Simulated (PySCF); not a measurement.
Identify the unknown among the candidates.

All candidates are C4H9FO2S.

* 1H NMR: chemical shifts (computed TMS as zero) by class: 5.41 (2 H), 3.09 (2 H), 2.70 (2 H), 1.58 (3 H) ppm [GIAO PBE0/pcSseg-1]
* UV, strongest line: among the 6 lowest singlet transitions: S3 at 8.08 eV (153 nm, f = 0.172) [TDDFT PBE0/def2-SVPD]
* Dipole: 4.10 D [PBE0/def2-SVPD]
* 13C NMR: chemical shifts (computed TMS as zero) by class: 79.6 (1 C), 60.7 (1 C), 58.1 (1 C), 4.6 (1 C) ppm [GIAO PBE0/pcSseg-1]
* Polarisability: 76.7 au [PBE0/def2-SVPD]
* UV, first state: lowest singlet excitation: 7.46 eV (166 nm, f = 0.001) [TDDFT PBE0/def2-SVPD]
* Rotational structure: rotational constants A, B, C: 4.170, 0.877, 0.860 GHz [GFN2-xTB]
* NMR, other nuclei: isotropic shieldings of nuclei other than C and H, by class: 139 (2 O), 438 (1 F), 202 (1 S) ppm [GIAO PBE0/pcSseg-1]
* Triplet: lowest triplet excitation (Tamm–Dancoff): 7.18 eV [TDA PBE0/def2-SVPD]

Electronic properties: PySCF, gas phase, density fitting. Levels stand in brackets. The structure is a single GFN2-xTB conformer in the gas phase; no vibrational or solvent corrections. Each NMR value is the plain mean over a class of atoms that symmetry, rotation or inversion makes alike.

Question: Which candidate is it?
A. `C[C@H](F)CS(C)(=O)=O`
B. `CCS(=O)(=O)[C@@H](C)F`
C. `CCS(=O)(=O)CCF`

Answer: C. It is `CCS(=O)(=O)CCF`. Numbering: `[CH3:1][CH2:2][S:3](=[O:4])(=[O:5])[CH2:6][CH2:7][F:8]`. 4 carbons fall into 4 classes; from least to most shielded: sp3 C–F carbon [C7] (79.6 ppm), sp3 carbon bound to sulfur [C6] (60.7 ppm), sp3 carbon bound to sulfur [C2] (58.1 ppm), methyl carbon [C1] (4.6 ppm). Hydrogen classes from least to most shielded: 2 H on an sp3 C–F carbon, C7 (5.41 ppm), 2 H on an sp3 carbon bound to sulfur, C6 (3.09 ppm), 2 H on an sp3 carbon bound to sulfur, C2 (2.70 ppm), 3 H on a methyl carbon, C1 (1.58 ppm). The other shieldings belong to: 139 ppm, sulfonyl oxygen [O4/O5]; 438 ppm, alkyl fluorine [F8]; 202 ppm, sulfonyl sulfur [S3]. The optimised geometry has point group Cs and is an asymmetric top.

The others, at the same levels:
- `C[C@H](F)CS(C)(=O)=O` fails: its computed 13C shifts are 90.4 (1 C), 68.4 (1 C), 48.9 (1 C), 22.5 (1 C) ppm, 1H shifts are 5.52 (1 H), 2.97 (1 H), 2.76 (3 H), 2.51 (1 H), 1.45 (3 H) ppm and rotational constant A is 3.104 GHz (against 4.170 GHz).
- `CCS(=O)(=O)[C@@H](C)F` fails: its computed 13C shifts are 110.2 (1 C), 51.9 (1 C), 14.1 (1 C), 4.6 (1 C) ppm, 1H shifts are 5.18 (1 H), 3.15 (1 H), 2.54 (1 H), 1.84 (3 H), 1.61 (3 H) ppm and lowest triplet excitation (Tamm–Dancoff) is 6.88 eV (against 7.18 eV).

Each candidate is one conformer, not necessarily the lowest. Dipoles, sizes and rotational constants follow the conformer. The torsions of the flexible species, by atom-mapped SMILES:
- `[CH3:1][CH2:2][S:3](=[O:4])(=[O:5])[CH2:6][CH2:7][F:8]`: C1–C2–S3–O4 65°, C2–S3–C6–C7 180°, S3–C6–C7–F8 180°
- `[CH3:1][C@H:2]([F:3])[CH2:4][S:5]([CH3:6])(=[O:7])=[O:8]`: C1–C2–C4–S5 -166°, C2–C4–S5–C6 -76°
- `[CH3:1][CH2:2][S:3](=[O:4])(=[O:5])[C@@H:6]([CH3:7])[F:8]`: C1–C2–S3–O4 64°, C2–S3–C6–C7 -158°

Wall times with 17 atoms in the input: PBE0/pcSseg-1 NMR shielding (3 runs), 28 to 52 s each; TDDFT PBE0/def2-SVPD (2 runs), 48 to 97 s each. They ran on one thread of Arm Neoverse N1 or Arm Neoverse V2 (where recorded). This isn't a like-for-like benchmark. Some hosts were shared, so the times are rough.
